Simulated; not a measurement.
Reactions of `C[B]([GaH2])[TeH]`.

Isolated molecules relaxed with PBE0-D4/def2-TZVP; ΔE leaves out vibrations. CBS: MP2 limit from def2 TZ/QZ plus the TZ coupled-cluster correction, frozen cores. This one scheme is used for every species, atoms too. DFT in def2-TZVPP. No spin–orbit coupling; open shells (•) take unrestricted orbitals. Spin–orbit coupling would lower the free atoms: a little for B, C; clearly for Ga; strongly for Te. def2 core potentials past Kr. For Ga, Ge, Te outer-core shells are correlated without core-valence functions, so the limit isn't a true one: a few kJ/mol of doubt a bond, and 10 to 20 or more in all where bonds break to atoms. Scalar relativity is left out up to krypton. Each species was taken in one conformer, which may not be the lowest.

```json
{"reaction": "`C[B]([GaH2])[TeH]` + PH₃ → `P[TeH]` + `C[BH][GaH2]`", "PBE-D4 (kJ/mol)": "54"}
{"reaction": "`C[B]([GaH2])[TeH]` + CH₃OH → `C[O][GaH2]` + `CB[TeH]`", "PBE-D4 (kJ/mol)": "-70"}
{"reaction": "`C[B]([GaH2])[TeH]` + CH₃NH₂ → `C[NH][GaH2]` + `CB[TeH]`", "PBE-D4 (kJ/mol)": "-59"}
{"reaction": "`C[B]([GaH2])[TeH]` → B• + C• + Ga• + 6 H• + Te•", "PBE-D4 (kJ/mol)": "3056"}
{"reaction": "`C[B]([GaH2])[TeH]` + NH₃ → `CB(N)[TeH]` + `[GaH3]`", "PBE-D4 (kJ/mol)": "-110"}
{"reaction": "`C[B]([GaH2])[TeH]` + NH₃ → `C[B](N)[GaH2]` + H₂Te", "PBE-D4 (kJ/mol)": "-47"}
{"reaction": "`C[B]([GaH2])[TeH]` + `C[O][GeH3]` → `[GeH3][O]C[TeH]` + `C[BH][GaH2]`", "PBE-D4 (kJ/mol)": "121"}
```

Question: Give the CCSD(T)/CBS values in the same order. (Best estimate.)

Answer: Computed: 58, -74, -66, 3031, -112, -43, 123 kJ/mol.

Largest T1 diagnostic: 0.015, for `C[O][GaH2]`.

Wall times of runs on species here (3 to 11 atoms): PBE-D4/def2-TZVPP single point (16 runs), 0.3 to 5.5 s each; PBE0-D4/def2-TZVP vibrational analysis (14 runs), 1.5 s to 5.3 min each. They ran on 2 to 4 threads of various AMD EPYC, Arm Neoverse and Intel Xeon processors (where recorded). Some hosts were shared, so the times are rough. The program was a development build.
